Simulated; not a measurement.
Reactions of C2H7AlClN (`C[N](C)[AlH][Cl]`).

Computed with an electronic-structure code on PBE0-D4/def2-TZVP structures; ΔE is electronic, products minus reactants. CCSD(T)/CBS is the MP2 limit (def2-TZVPP, def2-QZVPP) plus CCSD(T) − MP2 in def2-TZVPP, frozen cores. This one scheme is used for every species. Functionals use def2-TZVPP. Elements past krypton have def2 core potentials. For Ge, Sn, W outer-core shells are correlated without core-valence functions, which leaves a few kJ/mol of doubt a bond. Scalar relativity is left out up to krypton. Each species was taken in one conformer, which may not be the lowest. Close contacts that the SMILES don't draw, and that count in the energies: Al···Cl 2.46 Å in `Cl[CH2][AlH][Cl]`.

| reaction | PBE-D4 (kcal/mol) | B2PLYP (kcal/mol) | r2SCAN-D4 (kcal/mol) |
| --- | --- | --- | --- |
| `C[N](C)[AlH][Cl]` + H₂ → `[AlH2][Cl]` + `CNC` | 19.2 | 18.2 | 20.3 |
| `C[N](C)[AlH][Cl]` + `[O]=[W]([OH])([OH])([Cl])[Cl]` → `C[O][W](=[O])([OH])([Cl])[Cl]` + `C[NH][AlH][Cl]` | 1.9 | 0.7 | 1.6 |
| `C[N](C)[AlH][Cl]` + `[CH3][AlH][CH3]` → `[CH3][Al]([CH3])[AlH][Cl]` + `CNC` | 18.9 | 23.1 | 23.0 |
| `C[N](C)[AlH][Cl]` + `N[SiH](F)Cl` → `[Cl][AlH][Cl]` + `CN(C)[SiH](N)F` | -6.8 | -7.6 | -7.5 |
| `C[N](C)[AlH][Cl]` + `CC(C)N` → `CC(C)[NH][AlH][Cl]` + `CNC` | 0.0 | -0.4 | -0.1 |
| `C[N](C)[AlH][Cl]` + CH₃NH₂ → `C[NH][AlH][Cl]` + `CNC` | -0.2 | -0.8 | -0.5 |
| `C[N](C)[AlH][Cl]` + `CCC#N` → `CCCC#N` + `C[NH][AlH][Cl]` | -6.0 | -6.8 | -6.6 |
| `C[N](C)[AlH][Cl]` + `C=[CH][GeH3]` → `C=[CH][AlH][Cl]` + `C[N](C)[GeH3]` | 18.0 | 18.3 | 18.5 |
| `C[N](C)[AlH][Cl]` + `O[Si]O` → `CO[Si]O` + `C[NH][AlH][Cl]` | 6.5 | 5.6 | 6.3 |
| `C[N](C)[AlH][Cl]` + `[OH][SnH]([F])[CH2]Cl` → `Cl[CH2][AlH][Cl]` + `C[N](C)[SnH]([OH])[F]` | 16.1 | 17.1 | 15.7 |

**Question.** Give the CCSD(T)/CBS values in the same order. (Best estimate.)

**Answer.** The calculation gave: 19.4, 1.4, 22.0, -8.3, 0.0, -0.3, -7.2, 18.0, 6.8, 15.7 kcal/mol.

Largest T1 diagnostic: 0.021, for `C[O][W](=[O])([OH])([Cl])[Cl]`.

Wall times of runs on species here (2 to 15 atoms): PBE-D4/def2-TZVPP single point (25 runs), 0.1 to 23 s each on 2 to 4 threads, plus one NVIDIA H100 GPU for 4 of the runs; PBE0-D4/def2-TZVP vibrational analysis (19 runs), 0.15 s to 4.2 min each on 2 to 4 threads. They ran on various AMD EPYC and Arm Neoverse processors (where recorded). Some hosts and some GPUs were shared with other jobs. The program was a development build.
